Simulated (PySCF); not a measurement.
**How the electrostatic solvation energy scales with the dielectric constant**

System: C₂H₇F₂NSi (SMILES CN[Si](C)(F)F), singlet, geometry from GFN2-xTB. Level: PBE/6-31G in PySCF. Sums are taken with unrounded values, so a last digit can differ.

IEF-PCM at a fixed geometry gives E(solvent) - E(gas) = -7.28 kcal/mol in dimethylsulfoxide (ε = 46.826). Other solvents: dichloromethane (ε = 8.93), toluene (ε = 2.3741).

Estimate the other solvents by scaling with f(ε) = (ε - 1)/(2ε + 1) (Onsager, for a dipole).

f = 0.4842 for dimethylsulfoxide; each estimate is -7.28 × f(ε)/0.4842.
| solvent | f(ε) | estimate (kcal/mol) | IEF-PCM run (kcal/mol) |
|---|---|---|---|
| dichloromethane | 0.4205 | -6.32 | -6.25 |
| toluene | 0.2390 | -3.59 | -3.47 |
The scaling leaves out higher multipoles, the cavity's shape and the solute's polarisation. Cavity and dispersion terms are in neither column.
